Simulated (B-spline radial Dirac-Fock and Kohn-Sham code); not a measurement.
**The Rb-like isoelectronic sequence (37 electrons), Z = 103 to 110**

Calculated with a radial finite-basis atomic code, using Dirac-Fock energy differences between relaxed states, corrected for Breit and QED terms. Binding energies in eV, tabulated ground configurations ([Kr] 4d1 throughout). Electron correlation is not included.

| ion | 3p3/2 | 3d5/2 | 4p1/2 | 4p3/2 | outermost level | NIST ionisation energy |
| --- | --- | --- | --- | --- | --- | --- |
| Lr⁶⁶⁺ | 9825.6 | 8868.4 | 5469.5 | 4901.5 | 4565.3 (4d) | 4630 ± 40 |
| Rf⁶⁷⁺ | 10082.5 | 9101.9 | 5638.5 | 5038.0 | 4694.5 (4d) | 4760 ± 40 |
| Db⁶⁸⁺ | 10343.0 | 9338.3 | 5811.1 | 5176.4 | 4825.4 (4d) | 4900 ± 50 |
| Sg⁶⁹⁺ | ? | ? | ? | ? | ? | ? |
| Bh⁷⁰⁺ | 10874.7 | 9820.1 | 6167.7 | 5459.3 | 5092.8 (4d) | 5170 ± 60 |
| Hs⁷¹⁺ | 11145.8 | 10065.5 | 6352.0 | 5603.7 | 5229.3 (4d) | 5310 ± 60 |
| Mt⁷²⁺ | 11420.6 | 10313.9 | 6540.3 | 5750.1 | 5367.6 (4d) | 5450 ± 70 |
| Ds⁷³⁺ | 11699.0 | 10565.2 | 6732.9 | 5898.5 | 5507.8 (4d) | 5600 ± 90 |

Problem. Fill in the row of Sg⁶⁹⁺.

Solution. 3p3/2 10607.0, 3d5/2 9577.7, 4p1/2 5987.5, 4p3/2 5316.8, outermost 4958.2 (4d), NIST 5030 ± 50 eV.

NIST's values are for the lowest levels; a dash marks a value that is missing or belongs to another shell. Their kind here: theoretical. Where a p, d or f shell is open in either ion the computed value averages over both j values and all terms, while the table refers to the lowest levels; that difference holds spin-orbit splitting (largest in heavy or highly charged ions), term energies where several electrons share open shells, and correlation, and it can reach 10 % or more.
